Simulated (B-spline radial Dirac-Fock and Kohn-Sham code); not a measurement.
Compton profile of Am⁸⁸⁺

System: the Am⁸⁸⁺ ion, configuration 1s2 2s2 2p3.

These are calculated numbers from a radial finite-basis atomic code; the model is the impulse approximation on Dirac-Fock densities. pz is in atomic units of momentum; subshell profiles are per electron, for a selection of subshells; open shells are spread over both j values by their weights.

```
 pz   J total  J 1s1/2   J 2s1/2   J 2p3/2
 10   0.09127  0.00686    0.0191    0.0138
 15   0.07895  0.00666    0.0141    0.0131
 20   0.06538  0.00638   0.00934    0.0117
 30   0.04162  0.00569   0.00321   0.00791
 40   0.02628  0.00490   0.00107   0.00451
 60   0.01235  0.00337  0.000618   0.00120
100  0.004068  0.00141  0.000375  0.000101
```

Task: What is the peak value J(0), and which subshell contributes most to it?

Result: J(0) = 0.1031. The 2s1/2 subshell gives the largest part, 48 %.

Mean momentum ⟨p⟩ by subshell (a.u.): 1s1/2 119, 2s1/2 43.5, 2p1/2 55.9, 2p3/2 44.4.
